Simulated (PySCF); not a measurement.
An unknown is described by computed data only.

Formula: C5H10Se.

- 1H NMR: chemical shifts (computed TMS as zero) by class: 12.21 (1 H), 3.18 (2 H), 1.42 (2 H), 1.30 (2 H), 1.11 (3 H) ppm [GIAO CAM-B3LYP/pcSseg-1]
- Rotational structure: rotational constants A, B, C: 11.320, 0.594, 0.589 GHz [PBE0-D3(BJ)/def2-SVP]
- Valence photoelectron: vertical ionisation energy: 8.35 eV [ΔSCF wB97X-D/def2-SVPD]
- Triplet: lowest triplet excitation (Tamm–Dancoff): 1.67 eV [TDA wB97X-D/def2-SVPD]
- UV, strongest line: among the 10 lowest singlet transitions: S2 at 5.27 eV (235 nm, f = 0.312) [TDDFT wB97X-D/def2-SVPD]
- Dipole: 2.73 D [wB97X-D/def2-SVPD]
- NMR, other nuclei: isotropic shieldings of nuclei other than C and H, by class: -1081 (1 Se) ppm [GIAO CAM-B3LYP/pcSseg-1]
- UV, first state: lowest singlet excitation: 2.10 eV (590 nm, f = 0.000) [TDDFT wB97X-D/def2-SVPD]
- 13C NMR: chemical shifts (computed TMS as zero) by class: 309.9 (1 C), 61.8 (1 C), 34.2 (1 C), 26.6 (1 C), 16.2 (1 C) ppm [GIAO CAM-B3LYP/pcSseg-1]
- Couplings: largest of the computed one-bond spin–spin couplings (means over like bonds): 13C–1H +171.8, 13C–1H +135.5 (×2), 13C–1H +132.6 (×2), 13C–1H +132.0 (×3), 13C–1H +130.5 (×2), 13C–13C +40.6, 13C–13C +37.1, 13C–13C +36.3 Hz [B3LYP/pcJ-1 (pcSseg-1 on Se), spin–dipole term left out]

Electronic properties: PySCF, gas phase, density fitting. Levels stand in brackets. One conformer (not necessarily the lowest) at the PBE0-D3(BJ)/def2-SVP geometry, without solvent, vibrations or thermal averaging. The calculation is non-relativistic and has no spin–orbit coupling, an omission that weighs most on selenium. NMR values are class means; diastereotopic atoms form classes of their own.

Task: Give a SMILES that accounts for the data.

Result: Numbering: `[CH3:1][CH2:2][CH2:3][CH2:4][CH:5]=[Se:6]`. 5 carbons fall into 5 classes; from least to most shielded: carbon bonded to C, Se and H [C5] (309.9 ppm), chain CH2 carbon [C4] (61.8 ppm), chain CH2 carbon [C3] (34.2 ppm), chain CH2 carbon [C2] (26.6 ppm), methyl carbon [C1] (16.2 ppm). Hydrogen classes from least to most shielded: 1 H on a carbon bonded to C, Se and H, C5 (12.21 ppm), 2 H on a chain CH2 carbon, C4 (3.18 ppm), 2 H on a chain CH2 carbon, C3 (1.42 ppm, a mean of values up to 0.7 ppm apart in this geometry), 2 H on a chain CH2 carbon, C2 (1.30 ppm), 3 H on a methyl carbon, C1 (1.11 ppm). The other shieldings belong to: -1081 ppm, selenium bonded to C [Se6]. The couplings run between: +171.8 Hz, carbon bonded to C, Se and H [C5] and its hydrogen; +135.5 Hz, chain CH2 carbon [C4] and its hydrogen (with 1 like pair); +132.6 Hz, chain CH2 carbon [C3] and its hydrogen (with 1 like pair); +132.0 Hz, methyl carbon [C1] and its hydrogen (with 2 like pairs); +130.5 Hz, chain CH2 carbon [C2] and its hydrogen (with 1 like pair); +40.6 Hz, chain CH2 carbon [C4] and carbon bonded to C, Se and H [C5]; +37.1 Hz, methyl carbon [C1] and chain CH2 carbon [C2]; +36.3 Hz, chain CH2 carbon [C2] and chain CH2 carbon [C3]. S1 is mainly HOMO→LUMO (weight 0.99); the largest Löwdin shares of the orbital it empties are 0.78 on the selenium bonded to C and 0.14 on the carbon bonded to C, Se and H, of the orbital it fills 0.45 on the selenium bonded to C, 0.41 on the carbon bonded to C, Se and H and 0.06 on a chain CH2 carbon. The optimised geometry has point group C1 and is an asymmetric top. Structure: `CCCCC=[Se]`. Computed isomers that give other values at the same levels: `C[C@@H]1CC[Se]C1` (rotational constant A: 4.921 GHz; this holds for the one conformer computed); `C=CC[C@@H](C)[SeH]` (lowest singlet excitation: 4.87 eV (255 nm, f = 0.001)); `CC[Se]C1CC1` (13C chemical shifts (computed TMS as zero) by class: 27.9 (1 C), 17.9 (1 C), 12.0 (1 C), 8.8 (2 C) ppm). The assignments are read from this structure; whether some other isomer fits the data as well wasn't checked. NMR values of atoms bound to Se lack the spin–orbit term that these neighbours bring.

Shape of the structure used: `[CH3:1][CH2:2][CH2:3][CH2:4][CH:5]=[Se:6]`: C1–C2–C3–C4 180°, C2–C3–C4–C5 178°, C3–C4–C5–Se6 121°.

Run times: 7 timed runs behind this (inputs of 16 atoms) needed 29 s to 2.4 min of wall time each (median 51 s), on one thread (processor not recorded). Among them: CAM-B3LYP/pcSseg-1 NMR shielding (2 runs), 29 to 33 s each; PBE0-D3(BJ)/def2-SVP geometry optimisation (2 runs), 46 to 51 s each; TDDFT wB97X-D/def2-SVPD (2 runs), 1.8 to 2.4 min each. The times give a sense of scale, and aren't a controlled comparison.
